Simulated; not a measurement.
A nudged elastic band was laid between two geometries of CH₅AlOSi (9 atoms, charge 0, multiplicity 1).

Level of theory: RKS PBE0/def2-SVP.

```json
{
 "movable images": "5",
 "climbing image": "yes",
 "spring": "5.0 eV/Å²",
 "optimiser": "quadratic models (default)",
 "start path": "through a guess of the saddle point",
 "force threshold": "0.05 eV/Å",
 "iteration limit": "60",
 "end points": "relaxed"
}
```

Image 0:

```xyz
9
Properties=species:S:1:pos:R:3
O -1.422 1.364 -0.598
C -0.152 1.514 -0.231
Si 1.032 0.288 0.278
Al 0.172 -1.913 0.286
H -1.673 0.429 -0.560
H 0.129 2.577 -0.275
H 2.344 0.914 0.599
H -1.362 -1.925 -0.178
H 0.932 -3.248 0.679
```

Image 6:

```xyz
9
Properties=species:S:1:pos:R:3
O -1.423 1.367 -0.599
C -0.152 1.514 -0.231
Si 1.031 0.287 0.276
Al 0.173 -1.914 0.286
H -1.676 0.432 -0.562
H 0.130 2.577 -0.274
H 2.342 0.913 0.599
H 0.936 -3.247 0.682
H -1.361 -1.929 -0.177
```

Q: Which bonds break or form, and what moves?

A: No bond is made or broken. The dihedral C2–Si3–Al4–H8 goes from 0 to -180°. The two ends are copies of one structure, up to a mirror image or an exchange of like atoms.

Q: Give the energies along the band, and the barrier.

A: It converged. The highest image is number 3 of 0 to 6, 0.38 eV above the ends, which have the same energy within 2 meV. A vibrational analysis at the climbing image gives one clearly imaginary mode, 266i cm⁻¹: a first-order saddle point.

| image | path coordinate (Å) | energy (eV) | dihedral C2–Si3–Al4–H8 (°) |
| --- | --- | --- | --- |
| 0 | 0.00 | 0.00 | 0 |
| 1 | 1.01 | 0.07 | 25 |
| 2 | 2.02 | 0.26 | 58 |
| 3 | 3.03 | 0.38 | 90 |
| 4 | 4.03 | 0.26 | 123 |
| 5 | 5.04 | 0.07 | 154 |
| 6 | 6.04 | 0.00 | -180 |

Q: What is the geometry of the highest image?

A: 
```xyz
9
Properties=species:S:1:pos:R:3
O -1.553 1.762 -0.198
C -0.216 1.642 -0.117
Si 0.852 0.256 0.032
Al 0.249 -2.101 0.148
H -1.970 0.894 -0.165
H 0.252 2.635 -0.155
H 2.275 0.702 0.080
H 0.127 -2.980 -1.173
H -0.016 -2.809 1.549
```

Q: What are the harmonic wavenumbers there?

A: 266i, 58, 96, 342, 371, 383, 448, 501, 569, 706, 785, 822, 846, 1184, 1323, 1445, 1923, 1929, 2237, 3172, 3862 cm⁻¹.

Run time: 2.5 min on 1 thread of Arm Neoverse V2, on a shared host, peak memory 0.19 GiB.
